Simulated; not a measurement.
Values are calculated unless marked as measured or tabulated.
Orbital eigenvalues (eV) of the plutonium ion Pu14+, [Hg], at several levels of relativity; Dirac values are averaged over j with weights 2j + 1. Spin-unpolarised spherical Kohn-Sham, PBE, point nucleus unless stated (finite: rms radius 5.8948 fm), a radial shooting solver on a logarithmic mesh with Libxc functionals. A level marked "c x" has the speed of light scaled by that factor.

shell       non-rel.    Dirac  Dirac, finite nucleus  Dirac, c x 5  change of magnitude, last against first (%)
3p           -4602.0  -5061.6                -5061.7       -4616.8                                        +0.32
3d           -4068.3  -4037.9                -4038.3       -4067.7                                        -0.02
4s           -1425.0  -1750.8                -1748.2       -1434.6                                        +0.67
4p           -1292.1  -1409.9                -1410.0       -1295.9                                        +0.29
4d           -1044.2  -1031.2                -1031.3       -1043.9                                        -0.03
4f           -700.40  -659.02                -659.12       -698.89                                        -0.22
5s           -490.85  -574.42                -573.75       -493.32                                        +0.50
5p           -437.62  -464.18                -464.21       -438.47                                        +0.19
5d           -343.09  -337.19                -337.24       -342.90                                        -0.05
6s           -228.99  -254.13                -253.93       -229.75                                        +0.33
6p (empty)   -208.21  -216.13                -216.14       -208.47                                        +0.12
7s (empty)   -134.93  -145.74                -145.66       -135.26                                        +0.25

Timing: 4 timed runs behind this took 0.18 to 0.26 s of wall time each, on one thread of Arm Neoverse N1. The hosts were shared, so the times are rough.
